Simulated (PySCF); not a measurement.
This PySCF input asks for the NMR shieldings of `FCC(F)(F)C[Se][SiH2]F`, C$_{3}$H$_{6}$F$_{4}$SeSi; the geometry comes from GFN2-xTB.

```python
import basis_set_exchange as bse
import numpy as np
from pyscf import gto, dft
from pyscf.prop import nmr

atoms = """
F    -1.657095   -2.097406   -0.199088
C    -2.091791   -0.895878   -0.674004
C    -1.023745    0.188702   -0.470372
F    -0.146026    0.171034   -1.514482
F    -1.645681    1.397312   -0.568224
C    -0.281360    0.080654    0.843767
Se    0.991089    1.569046    1.075701
Si    2.715991    0.729546   -0.156166
F     2.666923   -0.862644    0.062660
H    -2.994845   -0.621289   -0.120417
H    -2.309787   -1.011922   -1.740054
H     0.259294   -0.864586    0.884928
H    -0.995483    0.140237    1.665058
H     2.559766    0.911045   -1.585948
H     3.948335    1.174137    0.463420
"""
names = dict.fromkeys(["F", "C", "Se", "Si", "H"], "pcSseg-1")
basis = {el: gto.basis.parse(bse.get_basis(n, elements=[el], fmt="nwchem")) for el, n in names.items()}
mol = gto.M(atom=atoms, basis=basis, charge=0, verbose=0)
mf = dft.RKS(mol, xc="PBE0")
mf.grids.level = 2
mf.grids.alignment = dft.numint.BLKSIZE   # the property module wants whole blocks of grid points
mf.conv_tol = 1e-9
mf.kernel()

calc = nmr.RKS(mf)   # GIAO
C = mf.mo_coeff
Co = C[:, mf.mo_occ > 0]
resp = mf.gen_response(singlet=True, hermi=2)
def vind(x):   # induced exchange potential for any number of trial vectors
    d = np.einsum("pi,xij,qj->xpq", C, 2 * x.reshape(-1, C.shape[1], Co.shape[1]), Co, optimize=True)
    return np.einsum("xpq,pi,qj->xij", resp(d - d.transpose(0, 2, 1)), C, Co, optimize=True).ravel()
mo1, _ = nmr.rhf.solve_mo1(calc, with_cphf=vind)
sigma = calc.kernel(mo1)
for i, s in enumerate(sigma):   # ppm
    print("%2d %-2s %9.2f" % (i, mol.atom_pure_symbol(i), np.trace(s) / 3))
```

Problem. What are the results?

Solution. 
```
 0 F     436.63
 1 C      97.63
 2 C      59.34
 3 F     288.71
 4 F     296.55
 5 C     152.42
 6 Se   1963.71
 7 Si    332.20
 8 F     389.14
 9 H      27.00
10 H      26.52
11 H      27.87
12 H      29.02
13 H      25.66
14 H      25.84
```

These numbers come from an equivalent density-fitted implementation of the same equations, which agrees with the script to about 0.01 ppm for H and up to a few tenths of a ppm for heavy atoms, so last digits may differ.

Relativistic effects, spin–orbit coupling among them, are left out; they matter for Se and for the light atoms bonded to it.

Size and cost of the density-fitted run: 214 basis functions, 59 s wall time on 1 thread of an Arm Neoverse V1, shared host; peak memory 0.95 GiB.
